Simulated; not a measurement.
Sb, configuration [Kr] 4d10 5s2 5p3.

Method: Dirac Kohn-Sham, LDA (Slater exchange, Perdew-Zunger correlation), spin-unpolarised, spherical densities, finite nucleus; open shells are shared between the two j in proportion to 2j + 1; Fermi nuclear charge, rms radius 4.6802 fm; computed with a radial shooting solver on a logarithmic mesh with Libxc functionals.

Energy parts (eV):
| part | energy |
|---|---|
| total | -176270.675 |
| kinetic | 185947.018 |
| electron-nucleus | -428172.257 |
| Hartree | 70445.574 |
| exchange-correlation | -4491.011 |

Orbitals (lengths in bohr, moments of r in powers of bohr; <r^-3> diverges for s and p1/2):
| orbital | occ. | eigenvalue (eV) | <r^-3> | small-component weight |
|---|---|---|---|---|
| 1s1/2 | 2 | -30248.06 | - | 3.51e-02 |
| 2s1/2 | 2 | -4602.472 | - | 7.45e-03 |
| 2p1/2 | 2 | -4308.305 | - | 7.48e-03 |
| 2p3/2 | 4 | -4056.848 | 4592 | 7.13e-03 |
| 3s1/2 | 2 | -901.8404 | - | 2.17e-03 |
| 3p1/2 | 2 | -781.3606 | - | 2.12e-03 |
| 3p3/2 | 4 | -734.9743 | 864.0 | 2.02e-03 |
| 3d3/2 | 4 | -521.3272 | 136.7 | 1.91e-03 |
| 3d5/2 | 6 | -511.6757 | 127.2 | 1.88e-03 |
| 4s1/2 | 2 | -148.3540 | - | 6.03e-04 |
| 4p1/2 | 2 | -107.5347 | - | 5.41e-04 |
| 4p3/2 | 4 | -98.8585 | 161.5 | 5.11e-04 |
| 4d3/2 | 4 | -34.2711 | 18.18 | 3.64e-04 |
| 4d5/2 | 6 | -33.0192 | 16.71 | 3.56e-04 |
| 5s1/2 | 2 | -13.0754 | - | 8.73e-05 |
| 5p1/2 | 1 | -5.4350 | - | 5.35e-05 |
| 5p3/2 | 2 | -4.8032 | 11.54 | 4.83e-05 |

The highest occupied level is 5p3/2 at -4.803 eV. The density falls to 0.001 e/bohr^3 at r = 4.70 bohr. The electron density at the nucleus is 2.081e+05 e/bohr^3. For comparison, the ionisation energy in NIST's Atomic Spectra Database is 8.608 eV (measured). In exact Kohn-Sham theory the highest level is minus the ionisation energy, but local and semilocal functionals leave it too shallow, through self-interaction and a potential that decays too fast; potentials with the right tail come closer.

Beside tabulated values, note that spin-unpolarised runs miss the spin-polarisation part of the exchange energy of open shells.

Timing: the run behind this took 0.18 s of wall time on one thread (processor not recorded).
